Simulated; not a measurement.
Consider the ligand exchange at a B–C bond: `BCBO` + `CC(=N)S` → `CC(=N)SBO` + `BC`.

Program: an electronic-structure code. Geometries: PBE0-D4/def2-TZVP. ΔE: electronic, gas phase. CCSD(T)/CBS is the MP2 limit (def2-TZVPP, def2-QZVPP) plus CCSD(T) − MP2 in def2-TZVPP, frozen cores. This one scheme is used for every species. DFT in def2-TZVPP. B3LYP here is the variant with VWN-RPA as its local correlation; programs differ in this. Each species was taken in one conformer, which may not be the lowest.

`BCBO`:

Cartesian coordinates in Å:
```
B 1.146 -0.076 0.954
C -0.316 0.241 0.575
B -0.612 -0.472 -0.802
O -0.765 0.206 -1.961
H 2.007 0.752 0.858
H 1.454 -1.179 1.306
H -0.546 1.309 0.537
H -0.984 -0.276 1.278
H -0.708 -1.663 -0.879
H -0.675 1.158 -1.866
```

`CC(=N)S`:

Cartesian coordinates in Å:
```
C -0.576 -0.346 0.793
C 0.004 0.079 -0.517
N -0.659 -0.021 -1.586
S 1.662 0.728 -0.484
H -0.607 0.494 1.491
H 0.032 -1.133 1.245
H -1.587 -0.717 0.627
H -0.145 0.304 -2.404
H 1.875 0.612 0.835
```

`CC(=N)SBO`:

Cartesian coordinates in Å:
```
C -1.287 -0.927 0.126
C -1.007 0.508 0.413
N -1.910 1.268 0.855
S 0.642 1.163 0.127
B 1.687 -0.168 -0.520
O 2.982 0.080 -0.814
H -1.103 -1.159 -0.925
H -2.331 -1.122 0.368
H -0.643 -1.578 0.720
H -1.583 2.222 1.006
H 1.278 -1.271 -0.701
H 3.273 0.983 -0.654
```

`BC`:

```xyz
7

B    -0.403    0.568    0.537
C     0.372   -0.424   -0.365
H    -1.035    0.179    1.478
H    -0.443    1.737    0.275
H     0.685   -1.349    0.122
H    -0.377   -0.721   -1.120
H     1.202    0.010   -0.926
```

```tsv
level	ΔE (kJ/mol)
PBE-D4	-51.5
B3LYP-D4	-50.8
r2SCAN	-51.8
MP2/CBS(def2)	-51.9
```

Q: What does CCSD(T)/CBS give? (An estimate is asked.)

A: Computed: -49.0 kJ/mol. The listed levels differ from it by -2.5, -1.8, -2.8, -2.9 kJ/mol.

Largest T1 diagnostic among the species: 0.014.

CCSD(T)/CBS has its own doubt, a few kJ/mol and more with outer-core shells, so smaller differences from it don't rank the levels.

Wall times of runs on species here (7 to 12 atoms): PBE0-D4/def2-TZVPP single point (4 runs), 1.2 to 3.8 s each on 2 to 4 threads; B3LYP-D4/def2-TZVPP single point (4 runs), 1.9 to 6.5 s each on 2 to 4 threads; PBE0-D4/def2-TZVP relaxation (4 runs), 8 to 38 s each on 2 to 4 threads; PBE0-D4/def2-TZVP vibrational analysis (3 runs), 38 to 99 s each on 2 threads. They ran on various AMD EPYC and Arm Neoverse processors (where recorded). Some hosts were shared with other jobs. The program was a development build.
